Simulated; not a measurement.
Ba XV, 42 electrons, occupied as [Ar] 3d10 4s2 4p5 4d7 (not the ground configuration).

All-electron calculation, scalar-relativistic Kohn-Sham, r2SCAN, spin-polarised, spherical densities, finite nucleus; open shells are filled with parallel spins first (spin-orbit coupling, left out, can overturn this in heavy ions); meta-GGA in the generalised Kohn-Sham scheme; Fermi nuclear charge, rms radius 4.8378 fm. Program: a radial shooting solver on a logarithmic mesh with Libxc functionals.

Energy parts (hartree):
| part | energy |
|---|---|
| total | -8065.2788 |
| kinetic | 8517.8340 |
| electron-nucleus | -19074.4412 |
| Hartree | 2679.3753 |
| exchange-correlation | -188.0469 |

Orbitals (lengths in bohr, moments of r in powers of bohr):
orbital  occ.  eigenvalue (hartree)      <r^2>
1s up       1             -1382.387  0.0008888
1s down     1             -1382.362  0.0008888
2s up       1             -228.2248    0.01420
2s down     1             -228.1354    0.01419
2p up       3             -205.6664    0.01129
2p down     3             -205.5855    0.01129
3s up       1             -56.58488    0.09655
3s down     1             -56.55563    0.09648
3p up       3             -49.31144    0.09657
3p down     3             -49.26815    0.09647
3d up       5             -38.80053    0.08296
3d down     5             -38.72188    0.08289
4s up       1             -18.91795     0.4771
4s down     1             -18.60467     0.4788
4p up       3             -16.45454     0.5245
4p down     2             -16.14660     0.5276
4d up       5             -12.82647     0.5999
4d down     2             -12.53239     0.6065

The highest occupied level is 4d down at -341.02 eV. The electron density at the nucleus is 3.341e+05 e/bohr^3 (large components only). Summed over all electrons, <r^2> = 9.496 bohr^2, which gives a Langevin (diamagnetic) susceptibility term of -7.52 x 10^-6 cm^3/mol. The spin density at the nucleus is -1.756 e/bohr^3 (1s -3.434, 2s -5.742, 3s 6.354, 4s 1.066).

The calculation behind this needed 0.16 s of wall time on one thread (processor not recorded).
